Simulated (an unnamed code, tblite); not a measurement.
Cost and result up the ladder for RuCp(C5H4SiH3) (C10H12RuSi) (24 atoms). Total charge 0; singlet. Geometry: r2SCAN-D4/def2-SVP.

Cartesian coordinates in Å:
```
Ru 0.361 0.350 0.116
C 0.569 2.515 0.038
C -0.790 2.160 -0.264
C -0.781 1.346 -1.447
C 0.582 1.198 -1.877
C 1.416 1.921 -0.958
H 0.898 3.137 0.873
H -1.673 2.463 0.299
H -1.658 0.923 -1.940
H 0.920 0.644 -2.753
H 2.502 2.012 -1.014
C -0.446 -1.619 0.554
Si -1.923 -2.251 -0.390
C 0.943 -1.736 0.167
C 1.746 -1.010 1.107
C 0.870 -0.433 2.085
C -0.474 -0.803 1.749
H -3.085 -1.338 -0.167
H -2.331 -3.626 0.042
H -1.601 -2.304 -1.848
H 1.318 -2.288 -0.696
H 2.833 -0.917 1.084
H 1.173 0.176 2.938
H -1.369 -0.519 2.305
```

The unnamed code on 2 threads of AMD EPYC 7R13 on a shared host and a share (18 GiB) of an NVIDIA H100 80GB HBM3; xTB runs through tblite. Times are rough, summed over both states, and most runs start from the orbitals of an earlier one. ωB97M-V/def2-TZVP serves as the yardstick here, not as an exact answer. The other state is a doublet.

In the def2 sets Ru takes a core potential; there is no spin–orbit coupling. The xTB rows come from tblite. Single mean-field runs in def2-TZVP are fitted with def2-universal-jkfit.

Raw xTB energies of ions are shifted by several eV.

| level | functions | wall time | vertical IE (eV) | difference from ωB97M-V/def2-TZVP (eV) |
| --- | --- | --- | --- | --- |
| GFN1-xTB | 82 | – | 12.81 | 5.32 |
| GFN2-xTB | 70 | – | 11.49 | 3.99 |
| PBE-D4/def2-TZVP | 459 | 17 s | 7.43 | -0.07 |
| PBE0-D4/def2-TZVP (with forces) | 459 | 20 s | 7.39 | -0.11 |
| B97M-V/def2-TZVP | 459 | 26 s | 7.41 | -0.09 |
| r2SCAN-D4/def2-TZVP (with forces) | 459 | 26 s | 7.35 | -0.14 |
| ωB97X-V/def2-TZVP | 459 | 26 s | 7.42 | -0.08 |
| ωB97M-V/def2-TZVP | 459 | 33 s | 7.50 | 0.00 |
